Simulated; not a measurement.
Reactions of `[SiH3][Zn][GaH2]`.

Isolated molecules relaxed with PBE0-D4/def2-TZVP; ΔE leaves out vibrations. CBS: MP2 limit from def2 TZ/QZ plus the TZ coupled-cluster correction, frozen cores. This one scheme is used for every species. For Ga outer-core shells are correlated without core-valence functions, which leaves a few kJ/mol of doubt a bond. Scalar relativity is left out up to krypton. One conformer a species, not always the lowest.

| reaction | CCSD(T)/CBS(def2) (kJ/mol) |
| --- | --- |
| `[SiH3][Zn][GaH2]` + BH₃ → `[BH2][Zn][SiH3]` + `[GaH3]` | 68 |
| `[SiH3][Zn][GaH2]` + `BO` → `B[O][Zn][SiH3]` + `[GaH3]` | -20 |
| `[SiH3][Zn][GaH2]` + `C[SiH](N)Cl` → `[SiH3][Zn][Cl]` + `C[SiH](N)[GaH2]` | 0 |
| `[SiH3][Zn][GaH2]` + HCl → `[SiH3][Zn][Cl]` + `[GaH3]` | ? |
| `[SiH3][Zn][GaH2]` + `B[SiH2]F` → `[BH2][Zn][SiH3]` + `F[SiH2][GaH2]` | ? |
| `[SiH3][Zn][GaH2]` + CH₃NH₂ → `N[CH2][Zn][SiH3]` + `[GaH3]` | 88 |
| `[SiH3][Zn][GaH2]` + `O[SiH3]` → `O[SiH2][Zn][SiH3]` + `[GaH3]` | 41 |

Task: Fill in the missing values. (Estimate.)

Result: Computed: `[SiH3][Zn][GaH2]` + HCl → `[SiH3][Zn][Cl]` + `[GaH3]`: -110.1 kJ/mol; `[SiH3][Zn][GaH2]` + `B[SiH2]F` → `[BH2][Zn][SiH3]` + `F[SiH2][GaH2]`: +40.1 kJ/mol.

Largest T1 diagnostic: 0.016, for `B[O][Zn][SiH3]`.

Wall-clock times of runs on species here: PBE0-D4/def2-TZVP vibrational analysis (15 runs), 1.5 s to 2.8 min each. They ran on 2 to 4 threads of various AMD EPYC, Arm Neoverse and Intel Xeon processors (where recorded), plus one NVIDIA H100 GPU for one of the runs. Some shared hosts and GPUs; development build.
